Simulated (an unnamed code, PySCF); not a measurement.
Molecule: trihydroxy(methoxy)silane, CH$_{6}$O$_{4}$Si (charge 0, singlet). 
Geometry from a B3LYP-D3(BJ)/def2-TZVP (unnamed code) optimisation:
SMILES: CO[Si](O)(O)O
```xyz
12

Si    -0.3943     0.0149     0.0442
O      0.9603     0.0773    -0.8551
C      2.2783    -0.0913    -0.3481
O     -1.6536     0.0621    -0.9983
O     -0.5988     1.2586     1.0894
O     -0.2911    -1.3401     0.9539
H      2.3686    -1.0292     0.2039
H      2.9633    -0.1068    -1.1952
H      2.5502     0.7373     0.3111
H     -1.5508    -0.4037    -1.8319
H     -0.9633     2.0725     0.7328
H     -0.8520    -1.3943     1.7312
```

Total electronic energies in hartree. Correlated levels leave the core frozen unless marked. No spin-orbit coupling. Non-relativistic. Basis-set limits of correlation are two-point, X^-3; Hartree-Fock from the larger set. [CCSD(T)-MP2]/basis is that difference in the basis named.

```
level                                                                 program  energy (Eh)
-------------------------------------------------------------  --------------  -----------
HF/cc-pwCVTZ                                                          unnamed   -630.12837
HF-D4/def2-TZVPD                                                PySCF + dftd4   -630.16639
PBE-D4/def2-TZVPD                                             unnamed + dftd4          ___
revPBE-D3(BJ)/def2-TZVPD                                      unnamed + dftd3   -632.31161
BHLYP/def2-TZVPD                                                      unnamed          ___
HSE06-D4/def2-TZVPD                                           unnamed + dftd4          ___
RI-MP2/cc-pV(T+d)Z                                                    unnamed   -631.37139
CCSD/cc-pwCVTZ                                                        unnamed   -631.41873
RI-MP2/CBS(cc-pV(T+d)Z,cc-pV(Q+d)Z)+[CCSD(T)-MP2]/cc-pV(T+d)Z         unnamed    -631.6419
```

Question: What belongs in the gaps?

Answer: 
- PBE-D4/def2-TZVPD, energy (Eh): -631.95927
- BHLYP/def2-TZVPD, energy (Eh): -632.31266
- HSE06-D4/def2-TZVPD, energy (Eh): -631.97080
